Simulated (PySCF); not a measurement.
A mixed set of molecules.

All values: CAM-B3LYP/def2-SVPD (PySCF) at GFN2-xTB geometries, gas phase, one conformer each. Core orbitals are frozen in the response; Δα² is half the sum of the squared differences of the principal polarisabilities.

(1) Rank by HOMO–LUMO gap, lowest first.
A. `FC1=CCC=C[C@@H]1F`
B. `C1C(N(C)CC1)=O`
C. `[SiH2]1C[Si@H](C(F)F)[SiH2]1`
D. `C#CC[P@@H](C)=S`
E. `C=C(F)/C=C/C=C\F`

(2) Rank by mean static polarisability, lowest first.
A. `C(=C)/C=C(/F)C(F)=C`
B. `C#CC[P@@H](C)=S`
C. `CC/C=C/C(N)=O`
D. `O=C1CCCCN1`
E. `C=C(F)/C=C/C=C\F`
F. `C/C=C(\C)C(N)=O`

(3) Rank by dipole moment, highest first.
A. `[CH3:1][N:2]1[CH2:3][CH2:4][CH2:5][C:6]1=[O:7]` with C1–N2–C3–C4 168°, N2–C3–C4–C5 25°, C3–C4–C5–C6 -24°, C4–C5–C6–O7 -166°
B. `[CH2:1]=[C:2]([F:3])/[CH:4]=[CH:5]/[CH:6]=[CH:7]\[F:8]` with C1–C2–C4–C5 180°, C4–C5–C6–C7 180°
C. `[CH3:1][CH2:2]/[CH:3]=[CH:4]/[C:5]([NH2:6])=[O:7]` with C1–C2–C3–C4 -120°, C3–C4–C5–N6 -179°, C4–C5–N6–H 1° and 180°
D. `[F:1][C:2]1=[CH:3][CH2:4][CH:5]=[CH:6][C@@H:7]1[F:8]` with C2–C3–C4–C5 -11°, C3–C4–C5–C6 11°, C5–C6–C7–F8 104°, F1–C2–C7–C6 -164°
E. `[O:1]=[C:2]1[CH2:3][CH2:4][CH2:5][CH2:6][NH:7]1` with O1–C2–C3–C4 161°, C2–C3–C4–C5 49°, C3–C4–C5–C6 -64°, C4–C5–C6–N7 51° (2-piperidone)
F. `[CH2:1]=[CH:2]/[CH:3]=[C:4](/[F:5])[C:6](=[CH2:7])[F:8]` with C1–C2–C3–C4 180°, C3–C4–C6–C7 180°

Answers

(1) E (6.99 eV), D (8.87 eV), C (9.08 eV), B (9.46 eV), A (9.60 eV).

(2) D (10.00 Å³), F (10.82 Å³), C (11.17 Å³), A (13.15 Å³), E (13.45 Å³), B (13.85 Å³).

(3) E (4.49 D), A (4.23 D), C (3.75 D), D (3.36 D), B (2.84 D), F (0.29 D).

All values together:

```tsv
SMILES	formula	μ (D)	HOMO (eV)	LUMO (eV)	α (Å³)	Δα (Å³)	electrons	α per electron (Å³)
FC1=CCC=C[C@@H]1F	C6H6F2	3.36	-8.99	0.60	10.02	4.58	60	0.167
C=C/C=C(/F)C(=C)F	C6H6F2	0.29	-7.82	-0.78	13.15	14.75	60	0.219
CC/C=C/C(N)=O	C5H9NO	3.75	-8.85	0.21	11.17	6.30	54	0.207
C#CC[P@@H](C)=S	C4H7PS	4.28	-7.92	0.95	13.85	7.53	62	0.223
C=C(F)/C=C/C=C\F	C6H6F2	2.84	-7.69	-0.70	13.45	15.71	60	0.224
FC(F)[Si@H]1C[SiH2][SiH2]1	C2H8F2Si3	2.40	-9.01	0.06	16.06	3.75	80	0.201
O=C1CCCCN1	C5H9NO	4.49	-8.57	1.04	10.00	3.15	54	0.185
C/C=C(\C)C(N)=O	C5H9NO	4.08	-8.65	0.40	10.82	4.79	54	0.200
CN1CCCC1=O	C5H9NO	4.23	-8.35	1.11	10.09	3.14	54	0.187
```

Conformers: `[F:1][C:2]1=[CH:3][CH2:4][CH:5]=[CH:6][C@@H:7]1[F:8]` with C2–C3–C4–C5 -11°, C3–C4–C5–C6 11°, C5–C6–C7–F8 104°, F1–C2–C7–C6 -164°; `[CH2:1]=[CH:2]/[CH:3]=[C:4](/[F:5])[C:6](=[CH2:7])[F:8]` with C1–C2–C3–C4 180°, C3–C4–C6–C7 180°; `[CH3:1][CH2:2]/[CH:3]=[CH:4]/[C:5]([NH2:6])=[O:7]` with C1–C2–C3–C4 -120°, C3–C4–C5–N6 -179°, C4–C5–N6–H 1° and 180°; `[CH:1]#[C:2][CH2:3][P@@H:4]([CH3:5])=[S:6]` with C2–C3–P4–C5 55°; `[CH2:1]=[C:2]([F:3])/[CH:4]=[CH:5]/[CH:6]=[CH:7]\[F:8]` with C1–C2–C4–C5 180°, C4–C5–C6–C7 180°; `[F:1][CH:2]([F:3])[Si@H:4]1[CH2:5][SiH2:6][SiH2:7]1` with F1–C2–Si4–C5 -58°, C2–Si4–C5–Si6 98°, Si4–C5–Si6–Si7 10°, C5–Si6–Si7–Si4 -8°, C2–Si4–Si7–Si6 -97°; `[O:1]=[C:2]1[CH2:3][CH2:4][CH2:5][CH2:6][NH:7]1` with O1–C2–C3–C4 161°, C2–C3–C4–C5 49°, C3–C4–C5–C6 -64°, C4–C5–C6–N7 51°; `[CH3:1]/[CH:2]=[C:3](\[CH3:4])[C:5]([NH2:6])=[O:7]` with C2–C3–C5–N6 -35°, C3–C5–N6–H -179° and -8°; `[CH3:1][N:2]1[CH2:3][CH2:4][CH2:5][C:6]1=[O:7]` with C1–N2–C3–C4 168°, N2–C3–C4–C5 25°, C3–C4–C5–C6 -24°, C4–C5–C6–O7 -166°.

Task: How closely does the mean polarisability follow the number of electrons in this set?

Result: The correlation coefficient is 0.85; α per electron runs from 0.167 to 0.224 Å³.

Cost: 9 timed runs behind this (TDDFT CAM-B3LYP/def2-SVPD; inputs of 13 to 16 atoms) needed 23 to 86 s of wall time each (median 40 s), on one thread of various Arm Neoverse processors (where recorded). Some hosts were shared, so the times are rough.
